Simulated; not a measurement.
Born–Oppenheimer molecular dynamics of BrCl₂H₇Si₃ (13 atoms, charge 0, multiplicity 1). It starts at the highest image of a converged band, a first-order saddle point between two minima.

Level of theory: RKS PBE/def2-SVP.

| Quantity | Value |
| --- | --- |
| ensemble | NVE (velocity Verlet) |
| time step | 0.5 fs |
| steps asked | 200 |
| starting velocities drawn for | 100 K |
| seed | 4858 |

Frames 1 fs apart, positions in Å, forces in eV/Å.

Velocities at 85 fs (Å/ps):

```
Si 1.77 1.19 1.87
Cl 0.86 -0.72 -4.16
Si 2.99 0.39 -0.59
H -9.07 -18.48 5.73
H 3.36 2.82 -0.94
H 11.10 6.79 9.29
Si -0.17 0.45 -1.18
H -0.67 1.31 -3.46
H -4.83 14.80 15.51
H -5.00 -6.00 6.12
Cl -0.20 0.85 1.93
Br -1.71 -0.78 0.47
H -10.39 -0.97 6.24
```

```xyz
13
Properties=species:S:1:pos:R:3:forces:R:3 time_fs=85 energy_less_start_eV=-0.020 T=115
Si -0.113 0.134 -0.242 0.38 -0.35 0.15
Cl 0.382 0.525 2.057 0.24 -0.11 -0.38
Si 2.158 -0.333 -0.623 0.00 -0.11 0.37
H 2.391 -1.665 0.073 -0.03 0.19 -0.24
H 2.335 -0.434 -2.103 0.19 -0.04 -0.12
H 3.076 0.680 0.012 -0.04 0.00 -0.13
Si -1.288 2.066 -0.738 -0.07 0.69 0.50
H -2.627 1.710 -1.296 -0.09 0.01 -0.10
H -1.427 2.969 0.506 0.06 -0.40 -0.54
H -0.432 2.763 -1.762 -0.08 0.09 -0.06
Cl -0.845 -1.374 -1.615 0.13 0.22 0.38
Br -2.418 -0.685 1.300 -0.72 -0.25 0.02
H -1.327 -0.121 2.165 0.01 0.06 0.15
13
Properties=species:S:1:pos:R:3:forces:R:3 time_fs=86 energy_less_start_eV=-0.002 T=102
Si -0.111 0.136 -0.240 0.40 -0.33 0.15
Cl 0.383 0.524 2.053 0.23 -0.12 -0.38
Si 2.161 -0.332 -0.623 0.11 -0.17 0.53
H 2.382 -1.682 0.078 -0.04 0.41 -0.35
H 2.339 -0.431 -2.104 0.20 -0.04 -0.10
H 3.087 0.687 0.021 -0.16 -0.15 -0.21
Si -1.288 2.067 -0.739 -0.20 0.74 0.79
H -2.628 1.711 -1.300 -0.06 0.01 -0.08
H -1.432 2.982 0.519 0.08 -0.55 -0.74
H -0.437 2.757 -1.757 0.02 0.18 -0.18
Cl -0.845 -1.373 -1.613 0.13 0.22 0.39
Br -2.420 -0.686 1.300 -0.72 -0.25 0.03
H -1.337 -0.122 2.172 0.01 0.06 0.14
13
Properties=species:S:1:pos:R:3:forces:R:3 time_fs=87 energy_less_start_eV=0.012 T=92
Si -0.109 0.137 -0.238 0.41 -0.31 0.14
Cl 0.384 0.524 2.049 0.23 -0.13 -0.37
Si 2.164 -0.332 -0.624 0.18 -0.21 0.62
H 2.372 -1.696 0.079 -0.04 0.56 -0.41
H 2.345 -0.429 -2.107 0.19 -0.04 -0.06
H 3.097 0.692 0.027 -0.25 -0.27 -0.27
Si -1.289 2.067 -0.740 -0.32 0.72 0.95
H -2.630 1.712 -1.304 -0.03 0.02 -0.06
H -1.435 2.989 0.525 0.09 -0.62 -0.83
H -0.442 2.754 -1.753 0.10 0.25 -0.27
Cl -0.845 -1.372 -1.611 0.14 0.22 0.40
Br -2.422 -0.687 1.301 -0.71 -0.24 0.05
H -1.347 -0.122 2.180 -0.01 0.05 0.12
13
Properties=species:S:1:pos:R:3:forces:R:3 time_fs=88 energy_less_start_eV=0.010 T=93
Si -0.107 0.138 -0.236 0.41 -0.28 0.12
Cl 0.385 0.523 2.045 0.22 -0.13 -0.36
Si 2.167 -0.332 -0.624 0.21 -0.21 0.61
H 2.362 -1.704 0.076 -0.02 0.62 -0.43
H 2.353 -0.427 -2.110 0.18 -0.04 0.00
H 3.103 0.695 0.031 -0.29 -0.34 -0.30
Si -1.289 2.068 -0.741 -0.41 0.65 0.98
H -2.632 1.714 -1.310 0.02 0.03 -0.03
H -1.438 2.991 0.522 0.09 -0.61 -0.82
H -0.446 2.752 -1.752 0.15 0.29 -0.33
Cl -0.845 -1.371 -1.609 0.14 0.22 0.41
Br -2.424 -0.688 1.301 -0.69 -0.23 0.08
H -1.358 -0.122 2.190 -0.03 0.03 0.08
13
Properties=species:S:1:pos:R:3:forces:R:3 time_fs=89 energy_less_start_eV=-0.010 T=108
Si -0.104 0.138 -0.234 0.41 -0.25 0.09
Cl 0.386 0.522 2.040 0.22 -0.14 -0.35
Si 2.170 -0.332 -0.624 0.19 -0.17 0.51
H 2.352 -1.706 0.069 0.01 0.60 -0.40
H 2.363 -0.426 -2.113 0.16 -0.03 0.06
H 3.108 0.694 0.032 -0.30 -0.35 -0.30
Si -1.290 2.070 -0.741 -0.43 0.54 0.84
H -2.633 1.716 -1.315 0.06 0.03 0.00
H -1.440 2.986 0.512 0.08 -0.53 -0.71
H -0.449 2.753 -1.753 0.16 0.29 -0.33
Cl -0.845 -1.370 -1.606 0.15 0.22 0.41
Br -2.426 -0.689 1.302 -0.66 -0.21 0.12
H -1.368 -0.121 2.200 -0.06 0.01 0.04
13
Properties=species:S:1:pos:R:3:forces:R:3 time_fs=90 energy_less_start_eV=-0.043 T=131
Si -0.102 0.139 -0.232 0.41 -0.21 0.06
Cl 0.387 0.521 2.035 0.21 -0.14 -0.34
Si 2.173 -0.331 -0.623 0.12 -0.11 0.35
H 2.342 -1.702 0.059 0.04 0.49 -0.33
H 2.374 -0.425 -2.115 0.14 -0.03 0.12
H 3.109 0.690 0.030 -0.25 -0.32 -0.26
Si -1.290 2.071 -0.741 -0.39 0.40 0.56
H -2.635 1.718 -1.321 0.09 0.03 0.02
H -1.442 2.977 0.495 0.06 -0.37 -0.49
H -0.450 2.757 -1.758 0.13 0.25 -0.27
Cl -0.845 -1.369 -1.604 0.15 0.21 0.42
Br -2.428 -0.690 1.302 -0.63 -0.19 0.16
H -1.379 -0.120 2.211 -0.09 -0.01 0.00
13
Properties=species:S:1:pos:R:3:forces:R:3 time_fs=91 energy_less_start_eV=-0.076 T=153
Si -0.100 0.140 -0.230 0.41 -0.17 0.01
Cl 0.388 0.520 2.031 0.21 -0.15 -0.33
Si 2.177 -0.331 -0.623 0.01 -0.02 0.13
H 2.332 -1.694 0.045 0.08 0.30 -0.22
H 2.387 -0.424 -2.117 0.12 -0.02 0.16
H 3.108 0.683 0.026 -0.17 -0.23 -0.18
Si -1.291 2.073 -0.740 -0.29 0.21 0.14
H -2.635 1.721 -1.326 0.11 0.03 0.03
H -1.442 2.964 0.474 0.02 -0.14 -0.17
H -0.450 2.764 -1.765 0.06 0.18 -0.17
Cl -0.845 -1.368 -1.601 0.15 0.21 0.43
Br -2.430 -0.691 1.303 -0.61 -0.17 0.19
H -1.391 -0.120 2.221 -0.12 -0.02 -0.04
13
Properties=species:S:1:pos:R:3:forces:R:3 time_fs=92 energy_less_start_eV=-0.092 T=164
Si -0.097 0.140 -0.228 0.42 -0.13 -0.03
Cl 0.390 0.519 2.026 0.20 -0.15 -0.31
Si 2.180 -0.331 -0.623 -0.13 0.10 -0.12
H 2.324 -1.683 0.029 0.13 0.05 -0.08
H 2.401 -0.423 -2.117 0.09 -0.01 0.18
H 3.105 0.674 0.020 -0.05 -0.11 -0.08
Si -1.292 2.074 -0.740 -0.14 -0.01 -0.36
H -2.634 1.723 -1.331 0.12 0.02 0.04
H -1.443 2.950 0.451 -0.03 0.14 0.22
H -0.449 2.772 -1.774 -0.03 0.09 -0.05
Cl -0.845 -1.367 -1.599 0.15 0.20 0.44
Br -2.433 -0.692 1.303 -0.60 -0.16 0.22
H -1.405 -0.119 2.231 -0.13 -0.04 -0.07
13
Properties=species:S:1:pos:R:3:forces:R:3 time_fs=93 energy_less_start_eV=-0.086 T=161
Si -0.094 0.141 -0.225 0.42 -0.08 -0.07
Cl 0.391 0.518 2.021 0.20 -0.15 -0.30
Si 2.183 -0.331 -0.622 -0.29 0.22 -0.38
H 2.316 -1.672 0.013 0.17 -0.23 0.08
H 2.415 -0.422 -2.115 0.07 -0.01 0.18
H 3.102 0.664 0.014 0.09 0.04 0.03
Si -1.293 2.076 -0.740 0.03 -0.23 -0.86
H -2.632 1.726 -1.336 0.10 0.01 0.04
H -1.443 2.938 0.430 -0.08 0.43 0.62
H -0.449 2.781 -1.784 -0.11 0.00 0.08
Cl -0.845 -1.365 -1.596 0.15 0.19 0.44
Br -2.435 -0.693 1.304 -0.59 -0.15 0.24
H -1.419 -0.119 2.241 -0.14 -0.05 -0.09
13
Properties=species:S:1:pos:R:3:forces:R:3 time_fs=94 energy_less_start_eV=-0.067 T=148
Si -0.091 0.141 -0.223 0.42 -0.02 -0.11
Cl 0.392 0.517 2.016 0.20 -0.16 -0.29
Si 2.186 -0.331 -0.622 -0.44 0.33 -0.59
H 2.310 -1.663 -0.003 0.20 -0.49 0.22
H 2.431 -0.422 -2.111 0.05 0.00 0.14
H 3.100 0.654 0.007 0.23 0.19 0.15
Si -1.294 2.078 -0.740 0.18 -0.39 -1.25
H -2.629 1.729 -1.340 0.07 -0.01 0.03
H -1.445 2.929 0.415 -0.11 0.66 0.92
H -0.450 2.790 -1.792 -0.18 -0.07 0.18
Cl -0.845 -1.364 -1.593 0.14 0.18 0.45
Br -2.437 -0.694 1.304 -0.61 -0.15 0.25
H -1.435 -0.120 2.249 -0.14 -0.05 -0.09
13
Properties=species:S:1:pos:R:3:forces:R:3 time_fs=95 energy_less_start_eV=-0.055 T=139
Si -0.088 0.142 -0.221 0.42 0.03 -0.15
Cl 0.394 0.516 2.011 0.19 -0.16 -0.29
Si 2.189 -0.331 -0.622 -0.55 0.39 -0.73
H 2.306 -1.658 -0.017 0.22 -0.67 0.32
H 2.446 -0.421 -2.106 0.03 0.00 0.09
H 3.100 0.646 0.002 0.33 0.30 0.24
Si -1.295 2.079 -0.740 0.31 -0.44 -1.43
H -2.626 1.732 -1.344 0.02 -0.03 0.02
H -1.447 2.926 0.409 -0.13 0.74 1.04
H -0.452 2.798 -1.799 -0.22 -0.12 0.26
Cl -0.845 -1.363 -1.590 0.14 0.17 0.45
Br -2.440 -0.695 1.305 -0.64 -0.17 0.23
H -1.452 -0.120 2.257 -0.12 -0.04 -0.08
13
Properties=species:S:1:pos:R:3:forces:R:3 time_fs=96 energy_less_start_eV=-0.065 T=146
Si -0.085 0.142 -0.219 0.42 0.08 -0.17
Cl 0.395 0.515 2.006 0.19 -0.17 -0.29
Si 2.192 -0.330 -0.622 -0.59 0.38 -0.75
H 2.304 -1.660 -0.028 0.22 -0.72 0.36
H 2.463 -0.421 -2.100 0.01 0.01 0.02
H 3.103 0.641 0.000 0.38 0.35 0.30
Si -1.295 2.080 -0.741 0.38 -0.35 -1.34
H -2.622 1.735 -1.348 -0.03 -0.05 0.01
H -1.451 2.931 0.413 -0.12 0.67 0.94
H -0.457 2.805 -1.804 -0.24 -0.15 0.30
Cl -0.845 -1.361 -1.587 0.14 0.16 0.46
Br -2.442 -0.696 1.306 -0.68 -0.19 0.20
H -1.470 -0.122 2.264 -0.09 -0.02 -0.04
```

Of the whole run (100 fs, mean temperature of the second half 91 K): The conserved energy stayed within 0.066 meV per atom of its start (net change 0.016 meV per atom), so the integration is sound. A run of 0.1 ps of so small a system gives no equilibrium averages. The orbitals stay closed-shell, which can raise the energy where a bond breaks towards radicals; this wasn't checked here.

The run took 8 min on 4 threads of Arm Neoverse V2, on a shared host, peak memory 0.29 GiB.
